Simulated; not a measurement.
A set of 12 reactions (redistribution), with CCSD(T)/CBS values in kJ/mol:

```json
{"reaction": "`C[O][Sn][Br]` + `[Cl][Ti]([Cl])([Cl])[Cl]` → `C[O][Sn][Cl]` + `[Cl][Ti]([Cl])([Cl])[Br]`", "ΔE": "9.4"}
{"reaction": "`NCB(O)Cl` + `[OH][GaH][SH]` → `OB(S)Cl` + `N[CH2][GaH][OH]`", "ΔE": "58.8"}
{"reaction": "`F[CH]([SiH3])[GaH2]` + `[OH][Ge]([OH])([F])[Cl]` → `[OH][Ge]([OH])([SiH3])[Cl]` + `F[CH](F)[GaH2]`", "ΔE": "99.6"}
{"reaction": "`[F][Ti]([F])([F])[Br]` + `[OH][Sn][Br]` → `[OH][Ti]([F])([F])[Br]` + `[F][Sn][Br]`", "ΔE": "-8.0"}
{"reaction": "`NB(F)[O][GeH3]` + `C[SiH2]BN` → `N[BH][GeH3]` + `C[SiH2]OB(N)F`", "ΔE": "-89.1"}
{"reaction": "`CO[SiH](O)O` + `[OH][Al]([F])[O][SiH3]` → `CO[SiH](O)F` + `[OH][Al]([OH])[O][SiH3]`", "ΔE": "1.9"}
{"reaction": "`C[O][AlH][F]` + `N[SiH](Br)C=O` → `C[O][Al]([F])[Br]` + `N[SiH2]C=O`", "ΔE": "-43.5"}
{"reaction": "`CBC[SiH2]O` + `[CH3][Cd][SH]` → `CBC[SiH2]C` + `[OH][Cd][SH]`", "ΔE": "68.5"}
{"reaction": "`F[CH2][AlH2]` + `F[Si](F)(F)I` → `F[CH2][AlH][I]` + `F[SiH](F)F`", "ΔE": "-96.2"}
{"reaction": "`BB(C)BCl` + `[SiH3]I` → `BB(C)I` + `[SiH3]BCl`", "ΔE": "8.4"}
{"reaction": "`[F][Sb]([F])[Cl]` + `B[Si](O)(F)[SiH3]` → `[F][Sb]([SiH3])[Cl]` + `B[Si](O)(F)F`", "ΔE": "-118.1"}
{"reaction": "`[Cl][InH][GeH3]` + `CC[N](C)[Al]([Cl])[Cl]` → `CC[N](C)[InH][Cl]` + `[Cl][Al]([Cl])[GeH3]`", "ΔE": "93.8"}
```

Gas-phase electronic energies from the program, PBE0-D4/def2-TZVP geometries. CCSD(T)/CBS is the MP2 limit (def2-TZVPP, def2-QZVPP) plus CCSD(T) − MP2 in def2-TZVPP, frozen cores. This one scheme is used for every species. DFT in def2-TZVPP. B3LYP here is the variant with VWN-RPA as its local correlation; programs differ in this. Elements past krypton have def2 core potentials. For Br, Cd, Ga, Ge, I, In, Sb, Sn, Ti outer-core shells are correlated without core-valence functions, which leaves a few kJ/mol of doubt a bond. Scalar relativity is left out up to krypton. One conformer a species, not always the lowest. Close contacts that the SMILES don't draw, and that count in the energies: I···B 2.66 Å in `BB(C)I`.

(1) Give the mean, mean absolute and largest difference (level minus CCSD(T)/CBS, kJ/mol) for: r2SCAN-D4, PBE0-D4, B3LYP-D4, ωB97X-V, ωB97M-V, PBE, PBE0, B3LYP, SCS-MP2/def2-TZVPP, CCSD/def2-TZVPP, MP2/def2-QZVPP, HF/CBS(def2), MP2/CBS(def2), CCSD/CBS(def2). (Best estimate.)

The largest T1 diagnostic in the set is 0.025, for `[Cl][Ti]([Cl])([Cl])[Cl]` (customary mark 0.02).

CCSD(T)/CBS is a level of theory with its own doubt, and the functionals carry their triple-zeta basis error, so these figures describe this set and don't rank the functionals.

Answers

(1) Computed: 
```
             level  mean  mean absolute  largest
         r2SCAN-D4   2.1            4.1     10.7
           PBE0-D4   1.5            4.5    -16.3
          B3LYP-D4   1.9            5.0    -14.3
           ωB97X-V   3.2            5.1     10.1
           ωB97M-V   2.8            3.9     11.9
               PBE   0.8            8.9    -25.7
              PBE0   1.3            4.4    -16.9
             B3LYP   1.6            5.1    -15.9
SCS-MP2/def2-TZVPP   1.7            4.1      8.9
   CCSD/def2-TZVPP   1.3            3.8     -8.2
    MP2/def2-QZVPP   0.9            3.6     10.5
      HF/CBS(def2)   4.0           10.6     30.4
     MP2/CBS(def2)   0.4            3.2      9.3
    CCSD/CBS(def2)   0.6            2.3      6.9
```

Wall-clock times of runs on species here (3 to 16 atoms): PBE0-D4/def2-TZVPP single point (48 runs), 0.65 to 12 s each on 2 to 4 threads, plus one NVIDIA H100 GPU for 3 of the runs; r2SCAN-D4/def2-TZVPP single point (48 runs), 1.1 to 15 s each on 2 to 4 threads, plus one NVIDIA H100 GPU for 3 of the runs; B97M-V/def2-TZVPP single point (38 runs), 1.8 to 17 s each on 2 to 4 threads; MP2/def2-QZVPP single point (45 runs), 2.5 to 42 s each on 2 to 4 threads, plus one NVIDIA H100 GPU for 4 of the runs; PBE0-D4/def2-TZVP relaxation (48 runs), 7.5 s to 2.8 min each on 2 to 4 threads, plus one NVIDIA H100 GPU for 5 of the runs; PBE0-D4/def2-TZVP vibrational analysis (38 runs), 15 s to 4.1 min each on 2 to 4 threads. They ran on various AMD EPYC, Arm Neoverse and Intel Xeon processors (where recorded). Some hosts and some GPUs were shared, and the program was a development build.
